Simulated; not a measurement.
Molecular dynamics of CH5AlF2

The input (input.yaml):

```yaml
crystal:
  periodic: [false, false, false]
  atoms:
    - { symbol: Al, position_ang: [-0.068848, -0.344182, 0.152391] }
    - { symbol: C, position_ang: [-0.04696, -0.068914, 2.196109] }
    - { symbol: H, position_ang: [-1.052848, 0.08107, 2.614622] }
    - { symbol: H, position_ang: [0.599233, -0.545255, 2.949485] }
    - { symbol: H, position_ang: [0.417813, 0.926376, 2.023469] }
    - { symbol: F, position_ang: [1.367574, 0.074079, -0.565726] }
    - { symbol: F, position_ang: [-1.511085, 0.134982, -0.513779] }
    - { symbol: H, position_ang: [-0.077761, -2.028656, 0.570716] }
    - { symbol: H, position_ang: [-0.055317, -1.373199, 1.428413] }
basis:
  gaussian: { orbitals: def2-SVP }
hamiltonian:
  xc: r2scan
md:
  timestep: 0.5
  n_steps: 200
  ensemble: nve
  temperature: 100.0
  initial_velocities: maxwell_boltzmann
  seed: 7031
```

Launched with:

```bash
$ dft run input.yaml --threads 2 --pin off --max-ram 3072MiB --backend cpu --events-out ev --progress --plain --runs-dir out
```

It starts at the highest image of a converged band, a first-order saddle point between two minima.

Output, in part (one step line in 7, the closing report, with atoms numbered from 0):

```
md step     0: t =     0.00 fs  T =   100.0 K  F+E_penalty+E_count = -13140.68552259 eV  E_kin = 0.090482 eV  conserved = -13140.59504059 eV  (27 SCF iters)
md step     7: t =     3.50 fs  T =    70.0 K  F+E_penalty+E_count = -13140.65824158 eV  E_kin = 0.063358 eV  conserved = -13140.59488350 eV  (29 SCF iters)
md step    14: t =     7.00 fs  T =    69.0 K  F+E_penalty+E_count = -13140.65719206 eV  E_kin = 0.062462 eV  conserved = -13140.59473001 eV  (29 SCF iters)
md step    21: t =    10.50 fs  T =   219.1 K  F+E_penalty+E_count = -13140.79322960 eV  E_kin = 0.198259 eV  conserved = -13140.59497053 eV  (29 SCF iters)
md step    28: t =    14.00 fs  T =   470.4 K  F+E_penalty+E_count = -13141.02021730 eV  E_kin = 0.425648 eV  conserved = -13140.59456947 eV  (29 SCF iters)
md step    35: t =    17.50 fs  T =   839.7 K  F+E_penalty+E_count = -13141.35481261 eV  E_kin = 0.759747 eV  conserved = -13140.59506538 eV  (29 SCF iters)
md step    42: t =    21.00 fs  T =  1070.3 K  F+E_penalty+E_count = -13141.56424920 eV  E_kin = 0.968391 eV  conserved = -13140.59585858 eV  (29 SCF iters)
md step    49: t =    24.50 fs  T =  1158.9 K  F+E_penalty+E_count = -13141.64429875 eV  E_kin = 1.048575 eV  conserved = -13140.59572332 eV  (29 SCF iters)
md step    56: t =    28.00 fs  T =  1181.9 K  F+E_penalty+E_count = -13141.66553998 eV  E_kin = 1.069382 eV  conserved = -13140.59615812 eV  (28 SCF iters)
md step    63: t =    31.50 fs  T =  1160.7 K  F+E_penalty+E_count = -13141.64637020 eV  E_kin = 1.050241 eV  conserved = -13140.59612907 eV  (30 SCF iters)
md step    70: t =    35.00 fs  T =  1156.6 K  F+E_penalty+E_count = -13141.64197290 eV  E_kin = 1.046512 eV  conserved = -13140.59546086 eV  (28 SCF iters)
md step    77: t =    38.50 fs  T =  1220.3 K  F+E_penalty+E_count = -13141.69986281 eV  E_kin = 1.104144 eV  conserved = -13140.59571865 eV  (28 SCF iters)
md step    84: t =    42.00 fs  T =  1251.2 K  F+E_penalty+E_count = -13141.72704202 eV  E_kin = 1.132068 eV  conserved = -13140.59497423 eV  (29 SCF iters)
md step    91: t =    45.50 fs  T =  1225.4 K  F+E_penalty+E_count = -13141.70342731 eV  E_kin = 1.108751 eV  conserved = -13140.59467663 eV  (28 SCF iters)
md step    98: t =    49.00 fs  T =  1141.5 K  F+E_penalty+E_count = -13141.62733129 eV  E_kin = 1.032842 eV  conserved = -13140.59448929 eV  (29 SCF iters)
md step   105: t =    52.50 fs  T =  1065.5 K  F+E_penalty+E_count = -13141.55833229 eV  E_kin = 0.964114 eV  conserved = -13140.59421835 eV  (28 SCF iters)
md step   112: t =    56.00 fs  T =   994.3 K  F+E_penalty+E_count = -13141.49416863 eV  E_kin = 0.899623 eV  conserved = -13140.59454560 eV  (28 SCF iters)
md step   119: t =    59.50 fs  T =   944.1 K  F+E_penalty+E_count = -13141.44917613 eV  E_kin = 0.854202 eV  conserved = -13140.59497462 eV  (28 SCF iters)
md step   126: t =    63.00 fs  T =   888.7 K  F+E_penalty+E_count = -13141.39914590 eV  E_kin = 0.804093 eV  conserved = -13140.59505288 eV  (28 SCF iters)
md step   133: t =    66.50 fs  T =   878.0 K  F+E_penalty+E_count = -13141.39028283 eV  E_kin = 0.794394 eV  conserved = -13140.59588850 eV  (28 SCF iters)
md step   140: t =    70.00 fs  T =   878.6 K  F+E_penalty+E_count = -13141.39080604 eV  E_kin = 0.795017 eV  conserved = -13140.59578934 eV  (28 SCF iters)
md step   147: t =    73.50 fs  T =   872.9 K  F+E_penalty+E_count = -13141.38599431 eV  E_kin = 0.789814 eV  conserved = -13140.59618023 eV  (28 SCF iters)
md step   154: t =    77.00 fs  T =   842.3 K  F+E_penalty+E_count = -13141.35829207 eV  E_kin = 0.762163 eV  conserved = -13140.59612926 eV  (28 SCF iters)
md step   161: t =    80.50 fs  T =   832.4 K  F+E_penalty+E_count = -13141.34875040 eV  E_kin = 0.753149 eV  conserved = -13140.59560126 eV  (28 SCF iters)
md step   168: t =    84.00 fs  T =   865.3 K  F+E_penalty+E_count = -13141.37872241 eV  E_kin = 0.782909 eV  conserved = -13140.59581363 eV  (28 SCF iters)
md step   175: t =    87.50 fs  T =   876.6 K  F+E_penalty+E_count = -13141.38814094 eV  E_kin = 0.793202 eV  conserved = -13140.59493876 eV  (28 SCF iters)
md step   182: t =    91.00 fs  T =   906.2 K  F+E_penalty+E_count = -13141.41471389 eV  E_kin = 0.819976 eV  conserved = -13140.59473827 eV  (28 SCF iters)
md step   189: t =    94.50 fs  T =   953.9 K  F+E_penalty+E_count = -13141.45761003 eV  E_kin = 0.863136 eV  conserved = -13140.59447380 eV  (28 SCF iters)
md step   196: t =    98.00 fs  T =  1050.4 K  F+E_penalty+E_count = -13141.54465733 eV  E_kin = 0.950448 eV  conserved = -13140.59420909 eV  (28 SCF iters)
md step   200: t =   100.00 fs  T =  1142.5 K  F+E_penalty+E_count = -13141.62984608 eV  E_kin = 1.033732 eV  conserved = -13140.59611449 eV  (26 SCF iters)
Total energy: -13141.62986279 eV, -482.9459897407 hartree
Atom 0 at    -0.048763     0.204082     0.329091 Å, force    -1.361144    -0.899952    -0.015572 eV/Å
Atom 1 at    -0.020727     0.335168     2.210959 Å, force     0.073522     0.372851     0.513299 eV/Å
Atom 2 at    -0.742994    -0.349484     2.694554 Å, force     0.092201     0.183686    -0.099872 eV/Å
Atom 3 at     0.982477     0.171039     2.633012 Å, force    -0.005820    -0.114762    -0.027616 eV/Å
Atom 4 at    -0.287922     1.369503     2.468441 Å, force    -0.198150     0.100895     0.326204 eV/Å
Atom 5 at     1.258321    -0.166707    -0.545597 Å, force     1.462228    -0.014793    -0.834191 eV/Å
Atom 6 at    -1.441779    -0.068568    -0.543374 Å, force    -0.062835     0.371972     0.137877 eV/Å
Atom 7 at    -0.209984    -7.252949    -1.473166 Å, force     0.089961    -0.328819     0.003068 eV/Å
Atom 8 at    -0.007754    -7.993618    -1.464470 Å, force    -0.089962     0.328922    -0.003196 eV/Å
Dipole moment:     0.040756     0.310147     0.470916 e Å
```

All steps were run. The conserved energy stayed within 0.14 meV per atom of its start (net change -0.12 meV per atom), so the integration is sound. The kinetic energy rose, since the run started high on the potential surface and went downhill. It ends in pieces (CH3AlF2 + H2), so much of that is their flight and rotation, not heat. A run of 0.1 ps of so small a system gives no equilibrium averages. The orbitals stay closed-shell, which can raise the energy where a bond breaks towards radicals; this wasn't checked here.

Between its relaxed ends the band would form Al1–H8, C2–H9 and break Al1–C2, H8–H9. These pairs go: Al1–H8 1.74 → 7.67 Å, C2–H9 1.51 → 9.10 Å, Al1–C2 2.06 → 1.89 Å, H8–H9 1.08 → 0.77 Å. In the last frame they stand as before the step (other bonds may differ from the relaxed reactants and products). Also parted: Al1–H9 1.64 → 8.39 Å. It ends as CH3AlF2 + H2. Pairs count as bonded within 1.25 times the sum of covalent radii (0.12 Å more for H–H).

Last frame:

```xyz
9
Properties=species:S:1:pos:R:3
Al -0.049 0.204 0.329
C -0.021 0.335 2.211
H -0.743 -0.349 2.695
H 0.983 0.171 2.633
H -0.288 1.369 2.468
F 1.258 -0.167 -0.546
F -1.442 -0.069 -0.543
H -0.210 -7.253 -1.473
H -0.008 -7.994 -1.464
```

The run took 7.3 min on 2 threads of Arm Neoverse V1, with other jobs on the host, peak memory 0.13 GiB.
